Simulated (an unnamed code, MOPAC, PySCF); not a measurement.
Constitutional and geometric isomers with formula C3H6Si. Gas-phase values, no solvent. One relaxed conformer stands for each flexible species; it need not be the lowest. Strings in code marks are SMILES.

Quantity: vertical ionisation energy (energy after one electron is removed minus that of the parent at the parent's geometry), in eV. The restricted reference of `C=C[SiH]=C`, `CC=C=[SiH2]` and `[SiH3]C1=CC1` is unstable towards unrestricted orbitals.

Level 1: frozen-core MP2/cc-pVTZ // PBE-D3(BJ)/def2-TZVP (unnamed code)
Level 2: PBE/6-31G* // PBE-D3(BJ)/def2-TZVP (PySCF)
Level 3: minus the HOMO energy of HF/STO-3G // PBE-D3(BJ)/def2-TZVP (PySCF)
Level 4: minus the HOMO energy of PM3 // PBE-D3(BJ)/def2-TZVP (MOPAC)

```csv
species,level 1,level 2,level 3,level 4
`CC=C=[SiH2]`,8.35,8.00,5.18,8.18
`C=C[SiH]=C` (C–C–Si–C torsion 2°),8.25,7.96,5.39,8.28
`C#C[SiH2]C`,10.95,9.77,8.54,10.22
`CC#C[SiH3]`,10.44,9.45,8.09,9.98
`[SiH3]C1=CC1`,9.97,9.19,7.78,9.52
```
